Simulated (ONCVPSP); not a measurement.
**Building the ONCV potential for Pm (LDA (Perdew-Wang 92), scalar-relativistic).**

| Item | Value |
| --- | --- |
| Element | promethium |
| Generator | ONCVPSP 4.0.1 |
| Type | optimised norm-conserving Vanderbilt (ONCV) |
| Functional | LDA (Perdew-Wang 92) |
| Relativity | scalar-relativistic |
| Frozen core | [Kr] 4d10 |
| Valence charge | 15 |
| Reference configuration | 4f5 5s2 5p6 6s2 |
| Partial waves | 5s+6s: rc 2.35 bohr, ncon 4, nbas 7, qcut 6.1 1/bohr, 2 projectors; 5p: rc 1.90 bohr, ncon 5, nbas 10, qcut 3.5 1/bohr, 2 projectors, debl 2.3 Ha; d scattering state at 0.07 Ha: rc 1.85 bohr, ncon 4, nbas 8, qcut 5.3 1/bohr, 2 projectors, debl 1.6 Ha; 4f: rc 1.25 bohr, ncon 4, nbas 9, qcut 12.1 1/bohr, local |
| Local potential | the f channel |
| Core correction | Teter function, fcfact 4.5, rcfact 1.25 |

In the d channel the program set the typed energies aside and used 0.050, 1.650 Ha.

All-electron outer shells of the reference configuration (LDA (PZ), scalar-relativistic, ld1.x):

| shell | level (eV) | outermost node (bohr) | outermost maximum (bohr) |
| --- | --- | --- | --- |
| 5s | -41.98 | 0.70 | 1.29 |
| 5p | -22.75 | 0.75 | 1.46 |
| 6s | -3.68 | 1.73 | 3.68 |
| 4f | -2.34 | – | 0.64 |

What the tests gave:

```
Cutoffs needed             : 69 Ha and 166 Ha (the cutoffs (Ha) at which the residual kinetic energy of the hardest occupied pseudo-wave falls to 1 and 0.1 mHa per electron)
Ghost test                 : ghosts flagged at negative energy: s at -373.0 eV, p at -61.5 eV; GHOST(+) flagged for d at 95.0 eV; a true bound ghost makes a file unfit for plane-wave use
Configuration tests        : tests left out (the all-electron energies of this program are off by 10 to 40 meV for near-neutral 4f atoms)
rms error of d²Exc/dni dnj : 8.70 mHa without and 4.41 mHa with the model core
```

Generation and tests took about 17 s on one core of a shared server CPU.
